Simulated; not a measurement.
Ideal-gas functions of CH$_{3}$NOSi, SMILES `N=C1O[SiH2]1` at 298.15 K and 1 bar, from a frequency run at PBE0-D4/def2-TZVP.

Molar mass 73.13 g/mol, point group Cs (symmetry number 1), electronic degeneracy 1, moments of inertia 25.621, 107.674, 127.169 u Å². Harmonic wavenumbers (cm⁻¹, unscaled): 336, 408, 574, 577, 651, 758, 776, 841, 952, 1015, 1209, 1822, 2257, 2279, 3548.

Use S(trans) = R[1.5 ln M + 2.5 ln T − 1.1517]; rotational temperatures θ = 24.2544 K / I; S(rot) = R[ln(√π/σ · √(T³/θAθBθC)) + 1.5]; for each mode x = 1.438777 ν̃/T, S = R[x/(eˣ − 1) − ln(1 − e⁻ˣ)] and H = RT x/(eˣ − 1); 1 cm⁻¹ = 0.0119627 kJ/mol; R = 8.31446 J/(mol·K).

Problem. By hand: the entropy, in J/(mol·K).

Solution. Translation 162.4. Rotation: θ = 0.9467, 0.2253, 0.1907 K, giving 101.6. Vibration, mode by mode: 5.15, 3.91, 2.08, 2.05, 1.55, 1.02, 0.95, 0.74, 0.47, 0.37, 0.17, 0.01, 0.00, 0.00, 0.00, in all 18.5. Electronic 0.0. Sum 282.5 J/(mol·K).

Problem. By hand: H − E and G − E in kJ/mol, counted from the electronic energy.

Solution. Zero-point energy ½ × 18003 × 0.0119627 = 107.7; thermal vibration 3.9; translation, rotation and pV give 4 RT = 9.9. H − E = 121.5 kJ/mol, and G − E = 121.5 − 298.15 × 282.5/1000 = 37.3 kJ/mol.

Vibration gives 7 % of the entropy. The sum counts one conformer and one mirror image; others add a mixing term.

Wall-clock times of runs on this molecule (7 atoms): PBE0-D4/def2-TZVP relaxation, 21 s; PBE0-D4/def2-TZVP vibrational analysis, 75 s. They ran on 2 threads of Arm Neoverse V2. The hosts were shared, and the program was a development build.
